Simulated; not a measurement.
`C[O][InH][O]C` + HCl → `C[O][InH][Cl]` + CH₃OH at 298.15 K and 1 bar (ligand exchange at the In–O bond).

Program: an electronic-structure code. Geometries: PBE0-D4/def2-TZVP. ΔE: electronic, gas phase. CBS: MP2 limit from def2 TZ/QZ plus the TZ coupled-cluster correction, frozen cores. This one scheme is used for every species. Elements past krypton have def2 core potentials. For In outer-core shells are correlated without core-valence functions, which leaves a few kJ/mol of doubt a bond. Each species was taken in one conformer, which may not be the lowest.

```json
{"species": "`C[O][InH][O]C`", "CCSD(T)/CBS energy (Eh)": "-420.46517", "H − E (kJ/mol)": "257.5", "S (J/(mol·K))": "411.0"}
{"species": "HCl", "CCSD(T)/CBS energy (Eh)": "-460.38127", "H − E (kJ/mol)": "26.6", "S (J/(mol·K))": "186.8"}
{"species": "`C[O][InH][Cl]`", "CCSD(T)/CBS energy (Eh)": "-765.26650", "H − E (kJ/mol)": "147.5", "S (J/(mol·K))": "358.1"}
{"species": "CH₃OH", "CCSD(T)/CBS energy (Eh)": "-115.61712", "H − E (kJ/mol)": "146.3", "S (J/(mol·K))": "238.2"}
```

H − E and S are ideal-gas, rigid-rotor, harmonic terms from PBE0-D4/def2-TZVP, for one conformer and one mirror image of each species. 1 Eh = 2625.50 kJ/mol, R = 8.31446 J/(mol·K).

Problem. By hand: ΔE, ΔH, ΔS and ΔG.

Solution. ΔE = (-765.26650) + (-115.61712) − (-420.46517) − (-460.38127) = -0.03718 Eh = -97.6 kJ/mol. Δ(H − E) = 147.5 + 146.3 − 257.5 − 26.6 = 9.7, so ΔH = -87.9 kJ/mol. ΔS = 358.1 + 238.2 − 411.0 − 186.8 = -1.5 J/(mol·K). ΔG = -87.9 − 298.15 × (-1.5)/1000 = -87.5 kJ/mol.

Problem. By hand: the equilibrium constant, and the temperature at which ΔG would vanish if ΔH and ΔS stayed fixed.

Solution. log₁₀ K = −ΔG/(RT ln 10) = 15.3. ΔG = 0 at ΔH/ΔS = 58600 K, far beyond where these terms or the molecules hold.

The number of gas molecules stays the same, so ΔS is small and ΔH decides. A doubt of 5 kJ/mol in ΔE shifts log₁₀ K by 0.9 here. Other conformers and mirror images would add mixing entropy, several J/(mol·K) or more a flexible species. Modes under 60 cm⁻¹, often nearly free rotors, make the harmonic entropy too high. These are equilibria of isolated gas molecules and say nothing of rates. Largest T1 diagnostic: 0.017 (customary marks: 0.02 for closed shells, 0.045 for open ones).

Wall times of runs on species here (2 to 12 atoms): PBE0-D4/def2-TZVP relaxation (4 runs), 0.65 s to 2.6 min each; PBE0-D4/def2-TZVP vibrational analysis (4 runs), 1.5 s to 3.9 min each. They ran on 2 to 4 threads of Arm Neoverse V1 (where recorded). Some hosts were shared, and the program was a development build.
